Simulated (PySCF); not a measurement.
Isomers of C6H12F2O. Method: PBE0-D3(BJ)/def2-SVP geometry optimisation, gas phase (PySCF 2.14.0). One conformer each; no zero-point energy, no entropy. No frequencies were run at this level. Point groups hold within 0.08 Å.

Question: Rank from lowest to highest electronic energy at this level (kcal/mol).
A. `[CH3:1][O:2][C:3]([CH3:4])([CH3:5])[CH2:6][CH:7]([F:8])[F:9]` with C1–O2–C3–C4 56°, O2–C3–C6–C7 -56°, C3–C6–C7–F8 -73°
B. `[CH3:1][CH:2]([CH3:3])[O:4][C@H:5]([CH3:6])[CH:7]([F:8])[F:9]` with C1–C2–O4–C5 157°, C2–O4–C5–C6 -111°, O4–C5–C7–F8 -66°
C. `[CH3:1][C@H:2]([CH2:3][F:4])[O:5][C:6]([CH3:7])([CH3:8])[F:9]` with C1–C2–C3–F4 59°, C1–C2–O5–C6 -127°, C2–O5–C6–C7 65°
D. `[CH3:1][C:2]([CH3:3])([F:4])[O:5][C:6]([CH3:7])([CH3:8])[F:9]` with C1–C2–O5–C6 176°, C2–O5–C6–C7 176°
E. `[CH3:1][CH2:2][O:3][C@H:4]([CH2:5][CH3:6])[CH:7]([F:8])[F:9]` with C1–C2–O3–C4 179°, C2–O3–C4–C5 -145°, O3–C4–C5–C6 62°, O3–C4–C7–F8 -64°

Answer: D (0.0), C (12.0), B (14.6), E (16.3), A (17.2).

As drawn, the highest has two fluorines on one carbon, which the lowest lacks. Neighbours under 2.5 kcal/mol apart (CC(C)O[C@H](C)C(F)F and CCO[C@H](CC)C(F)F; CCO[C@H](CC)C(F)F and COC(C)(C)CC(F)F) can change places with a better method, another conformer or zero-point energy.

| SMILES | E (Eh) | E rel (kcal/mol) | dipole (D) | point group | A, B, C (MHz) |
| --- | --- | --- | --- | --- | --- |
| CC(C)(F)OC(C)(C)F | -509.87784 | 0.0 | 0.27 | C2 | 2505, 1157, 1154 |
| C[C@H](CF)OC(C)(C)F | -509.85875 | 12.0 | 2.34 | C1 | 2710, 945.1, 849.4 |
| CC(C)O[C@H](C)C(F)F | -509.85459 | 14.6 | 1.88 | C1 | 2590, 1005, 793.2 |
| CCO[C@H](CC)C(F)F | -509.85187 | 16.3 | 1.36 | C1 | 1722, 1234, 765.0 |
| COC(C)(C)CC(F)F | -509.85036 | 17.2 | 2.96 | C1 | 2501, 947.5, 938.8 |

How do the relative energies change in single points at PBE0/pcSseg-1 (no added dispersion term) on the same geometries?

```tsv
SMILES	PBE0-D3(BJ)/def2-SVP (kcal/mol)	PBE0/pcSseg-1 (kcal/mol)	shift
CC(C)(F)OC(C)(C)F	0.0	0.0	0.0
C[C@H](CF)OC(C)(C)F	12.0	11.0	-1.0
CC(C)O[C@H](C)C(F)F	14.6	14.1	-0.5
CCO[C@H](CC)C(F)F	16.3	15.9	-0.4
COC(C)(C)CC(F)F	17.2	17.1	-0.1
```

Each column counts from its own lowest isomer. The order is unchanged; the largest shift is 1.0 kcal/mol.

As an exercise, what shares would exp(−E/RT) give at 2000 K from these electronic energies alone (no entropy, no degeneracies)?

RT = 3.974 kcal/mol: CC(C)(F)OC(C)(C)F 90.6 %, C[C@H](CF)OC(C)(C)F 4.4 %, CC(C)O[C@H](C)C(F)F 2.3 %, CCO[C@H](CC)C(F)F 1.5 %, COC(C)(C)CC(F)F 1.2 %.

Wall times with 21 atoms in the input: PBE0/pcSseg-1 NMR shielding (5 runs), 49 to 83 s each; PBE0-D3(BJ)/def2-SVP geometry optimisation (5 runs), 2.6 to 5.6 min each. They ran on one thread of Arm Neoverse N1 or Arm Neoverse V1. The times give a sense of scale, and aren't a controlled comparison. The hosts were shared, so the times are rough.
